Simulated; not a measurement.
Species: Lr. Configuration: [Rn] 5f14 7s2 7p1. All-electron calculation, scalar-relativistic Kohn-Sham, exchange-only B88, spin-unpolarised, spherical densities, finite nucleus; Fermi nuclear charge, rms radius 5.95 fm (estimated from 0.836 A^(1/3) + 0.57 fm). Program: a radial shooting solver on a logarithmic mesh with Libxc functionals.

Local quantities along the radius. ELF = 1/(1 + alpha^2) is the electron localisation function; alpha = (tau - tau_W)/tau_unif compares the Pauli kinetic energy density with that of the uniform gas; -r V(r) is the screened charge that the Kohn-Sham potential presents (atomic units); r v_xc is r times the local exchange-correlation potential (hartree bohr). tau is taken from the large components.

| r (bohr) | ELF | alpha | -r V(r) | r v_xc |
|---|---|---|---|---|
| 0.001338 | 0.999 | 0.02373 | 102.0 | -0.2221 |
| 0.001873 | 0.999 | 0.03196 | 101.5 | -0.2634 |
| 0.002621 | 0.998 | 0.04655 | 101.0 | -0.3125 |
| 0.003638 | 0.995 | 0.07421 | 100.2 | -0.3654 |
| 0.005091 | 0.982 | 0.1361 | 99.09 | -0.4200 |
| 0.007124 | 0.923 | 0.2895 | 97.65 | -0.4674 |
| 0.00997 | 0.686 | 0.6771 | 95.75 | -0.5013 |
| 0.01395 | 0.371 | 1.301 | 93.27 | -0.5288 |
| 0.01952 | 0.399 | 1.226 | 90.08 | -0.6031 |
| 0.02732 | 0.674 | 0.6953 | 86.07 | -0.7623 |
| 0.03823 | 0.732 | 0.6056 | 81.05 | -0.8750 |
| 0.05349 | 0.441 | 1.125 | 74.92 | -0.8923 |
| 0.07485 | 0.428 | 1.157 | 67.71 | -0.9934 |
| 0.1039 | 0.696 | 0.6605 | 59.71 | -1.215 |
| 0.1454 | 0.440 | 1.128 | 50.66 | -1.187 |
| 0.2035 | 0.472 | 1.058 | 41.23 | -1.306 |
| 0.2847 | 0.702 | 0.6513 | 32.02 | -1.489 |
| 0.3984 | 0.316 | 1.470 | 23.68 | -1.241 |
| 0.5575 | 0.579 | 0.8532 | 16.46 | -1.375 |
| 0.7802 | 0.561 | 0.8851 | 10.38 | -1.376 |
| 1.092 | 0.471 | 1.059 | 6.134 | -1.237 |
| 1.528 | 0.485 | 1.030 | 3.581 | -1.063 |
| 2.138 | 0.222 | 1.872 | 2.123 | -0.7921 |
| 2.992 | 0.212 | 1.925 | 1.331 | -0.6497 |
| 4.153 | 0.520 | 0.9607 | 0.8975 | -0.6042 |
| 5.811 | 0.244 | 1.762 | 0.5885 | -0.4951 |
| 8.132 | 0.079 | 3.405 | 0.3976 | -0.3775 |
| 11.38 | 0.017 | 7.671 | 0.2749 | -0.2725 |
| 15.92 | 0.001 | 34.35 | 0.1871 | -0.1870 |

On this mesh the ELF has minima near r = 0.017, 0.063, 0.17, 0.40, 2.5 bohr, which separate the shells, and maxima near 0.032 (0.74), 0.10 (0.70), 0.28 (0.70), 0.66 (0.64), 1.3 (0.50), 4.2 (0.52).

Cost: the calculation behind this took 0.25 s of wall time on one thread of Arm Neoverse N1. The host was shared with other jobs, which can slow a run.
